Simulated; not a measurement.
Species: Ac15+. Configuration: [Xe] 4f14 5d6.

Method: Dirac Kohn-Sham, relativistic LDA (MacDonald-Vosko exchange, VWN5 correlation), spin-unpolarised, spherical densities, finite nucleus; open shells fill j = l - 1/2 first; Fermi nuclear charge, rms radius 5.6697 fm; computed with a radial shooting solver on a logarithmic mesh with Libxc functionals.

Energy parts (hartree):
| part | energy |
|---|---|
| total | -25631.1969 |
| kinetic | 30700.0465 |
| electron-nucleus | -64865.4783 |
| Hartree | 8900.9718 |
| exchange-correlation | -366.7368 |

Orbitals (lengths in bohr, moments of r in powers of bohr):
1s1/2: occ. 2; eigenvalue (hartree) -3903.232; <r^2> 0.0002903; <r^4> 2.380e-07; small-component weight 1.17e-01
2s1/2: occ. 2; eigenvalue (hartree) -728.7851; <r^2> 0.004295; <r^4> 0.00003278; small-component weight 2.74e-02
2p1/2: occ. 2; eigenvalue (hartree) -703.2733; <r^2> 0.002977; <r^4> 0.00001889; small-component weight 2.75e-02
2p3/2: occ. 4; eigenvalue (hartree) -585.6586; <r^2> 0.004143; <r^4> 0.00003370; small-component weight 2.36e-02
3s1/2: occ. 2; eigenvalue (hartree) -189.2216; <r^2> 0.02772; <r^4> 0.001166; small-component weight 9.37e-03
3p1/2: occ. 2; eigenvalue (hartree) -177.4650; <r^2> 0.02495; <r^4> 0.0009922; small-component weight 9.33e-03
3p3/2: occ. 4; eigenvalue (hartree) -150.5605; <r^2> 0.03111; <r^4> 0.001514; small-component weight 8.18e-03
3d3/2: occ. 4; eigenvalue (hartree) -131.4571; <r^2> 0.02341; <r^4> 0.0009644; small-component weight 8.08e-03
3d5/2: occ. 6; eigenvalue (hartree) -125.8662; <r^2> 0.02505; <r^4> 0.001091; small-component weight 7.79e-03
4s1/2: occ. 2; eigenvalue (hartree) -54.26468; <r^2> 0.1294; <r^4> 0.02402; small-component weight 3.36e-03
4p1/2: occ. 2; eigenvalue (hartree) -48.98560; <r^2> 0.1294; <r^4> 0.02460; small-component weight 3.27e-03
4p3/2: occ. 4; eigenvalue (hartree) -42.05475; <r^2> 0.1576; <r^4> 0.03628; small-component weight 2.82e-03
4d3/2: occ. 4; eigenvalue (hartree) -33.49360; <r^2> 0.1581; <r^4> 0.03864; small-component weight 2.62e-03
4d5/2: occ. 6; eigenvalue (hartree) -32.19660; <r^2> 0.1672; <r^4> 0.04310; small-component weight 2.51e-03
4f5/2: occ. 6; eigenvalue (hartree) -20.91759; <r^2> 0.1634; <r^4> 0.04796; small-component weight 2.18e-03
4f7/2: occ. 8; eigenvalue (hartree) -20.58691; <r^2> 0.1680; <r^4> 0.05055; small-component weight 2.13e-03
5s1/2: occ. 2; eigenvalue (hartree) -18.86407; <r^2> 0.5482; <r^4> 0.4167; small-component weight 1.09e-03
5p1/2: occ. 2; eigenvalue (hartree) -16.81025; <r^2> 0.5920; <r^4> 0.4919; small-component weight 1.02e-03
5p3/2: occ. 4; eigenvalue (hartree) -15.11088; <r^2> 0.7063; <r^4> 0.6959; small-component weight 8.82e-04
5d3/2: occ. 4; eigenvalue (hartree) -11.98223; <r^2> 0.8471; <r^4> 1.026; small-component weight 7.36e-04
5d5/2: occ. 2; eigenvalue (hartree) -11.70211; <r^2> 0.8866; <r^4> 1.121; small-component weight 7.10e-04
6s1/2: occ. 0; eigenvalue (hartree) -9.10680; <r^2> 1.888; <r^4> 4.761; small-component weight 4.30e-04
6p1/2: occ. 0; eigenvalue (hartree) -8.28761; <r^2> 2.089; <r^4> 5.855; small-component weight 3.99e-04
6p3/2: occ. 0; eigenvalue (hartree) -7.71827; <r^2> 2.388; <r^4> 7.632; small-component weight 3.65e-04

The highest occupied level is 5d5/2 at -318.43 eV. For comparison, the ionisation energy in NIST's Atomic Spectra Database is 330 eV (theoretical). In exact Kohn-Sham theory the highest level is minus the ionisation energy, but local and semilocal functionals leave it too shallow, through self-interaction and a potential that decays too fast; potentials with the right tail come closer. Summed over all electrons, <r^2> = 15.88 bohr^2, which gives a Langevin (diamagnetic) susceptibility term of -12.6 x 10^-6 cm^3/mol.

Beside tabulated values, note that spin-unpolarised runs miss the spin-polarisation part of the exchange energy of open shells.

Run time: the calculation behind this needed 0.15 s of wall time on one thread (processor not recorded).
